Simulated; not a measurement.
Cm4+, 92 electrons, occupied as [Rn] 5f6.

All-electron calculation, scalar-relativistic Kohn-Sham, PBE, spin-polarised, spherical densities, finite nucleus; open shells are filled with parallel spins first (spin-orbit coupling, left out, can overturn this in heavy ions); Fermi nuclear charge, rms radius 5.8153 fm. Program: a radial shooting solver on a logarithmic mesh with Libxc functionals.

Energy parts (hartree):
total: -31196.6153
kinetic: 37330.3117
electron-nucleus: -79409.4716
Hartree: 11391.1192
exchange-correlation: -508.5746

Orbitals (lengths in bohr, moments of r in powers of bohr; r(max) is where P^2 peaks):
orbital,occ.,eigenvalue (hartree),r(max),<r>,<r^4>
1s down,1,-4731.222,0.007511,0.01280,1.558e-07
1s up,1,-4731.222,0.007511,0.01280,1.558e-07
2s up,1,-900.7509,0.04519,0.05371,0.00002087
2s down,1,-900.7502,0.04519,0.05371,0.00002087
2p up,3,-737.4440,0.03909,0.05065,0.00001985
2p down,3,-737.4433,0.03909,0.05065,0.00001985
3s up,1,-231.8017,0.1283,0.1387,0.0007340
3s down,1,-231.7733,0.1282,0.1387,0.0007339
3p up,3,-186.9080,0.1321,0.1439,0.0009044
3p down,3,-186.8781,0.1321,0.1439,0.0009043
3d up,5,-150.3673,0.1082,0.1312,0.0007025
3d down,5,-150.3439,0.1082,0.1312,0.0007023
4s up,1,-61.74884,0.2849,0.2989,0.01450
4s down,1,-61.73085,0.2849,0.2989,0.01450
4p up,3,-47.09990,0.3065,0.3237,0.02056
4p down,3,-47.08508,0.3065,0.3237,0.02055
4d up,5,-33.20416,0.3091,0.3351,0.02550
4d down,5,-33.18763,0.3092,0.3350,0.02546
4f up,7,-18.80640,0.2662,0.3275,0.02740
4f down,7,-18.77951,0.2663,0.3274,0.02730
5s up,1,-15.26669,0.5857,0.6139,0.2475
5s down,1,-15.17707,0.5848,0.6123,0.2449
5p up,3,-10.64714,0.6528,0.6926,0.4111
5p down,3,-10.53044,0.6513,0.6905,0.4066
5d up,5,-6.00093,0.7315,0.8029,0.7990
5d down,5,-5.86105,0.7290,0.8007,0.7943
6s up,1,-3.53352,1.222,1.317,5.268
6s down,1,-3.40543,1.227,1.330,5.503
6p up,3,-2.36308,1.450,1.593,11.55
6p down,3,-2.26916,1.464,1.618,12.36
5f up,6,-1.75239,0.9075,1.138,4.352
5f down,0,-1.61220,0.9056,1.160,4.935

The highest occupied level is 5f up at -47.685 eV. The electron density at the nucleus is 9.65e+06 e/bohr^3 (large components only). Spin moment in Bohr magnetons: 6.

The calculation behind this took 0.37 s of wall time on one thread of Intel Xeon Platinum 8488C. The host was shared with other jobs, which can slow a run.
